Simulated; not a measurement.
A geometry relaxed with PBE-D3(BJ)/def2-TZVP, charge 0, multiplicity 1:

```xyz
8

C     -1.0423    -0.2002    -0.0418
C      0.3631     0.2009     0.3385
O      0.6797     0.6862     1.4003
S      1.5550    -0.1273    -0.9901
H     -1.0786    -1.2727    -0.2818
H     -1.7182     0.0185     0.7923
H     -1.3638     0.3494    -0.9383
H      2.6051     0.3452    -0.2790
```

Problem. Write the SMILES and the bond lengths and angles.

Solution. `CC(=O)S`
Bonds (Å): C1–C2 1.510, C1–H5 1.100, C1–H6 1.096, C1–H7 1.100, C2–O3 1.210, C2–S4 1.815, S4–H8 1.353. Angles (°): C2–C1–H5 110.2, C2–C1–H6 109.2, C2–C1–H7 110.2, H5–C1–H6 109.9, H5–C1–H7 107.5, H6–C1–H7 109.9, C1–C2–O3 124.8, C1–C2–S4 112.3, O3–C2–S4 122.9, C2–S4–H8 93.5.
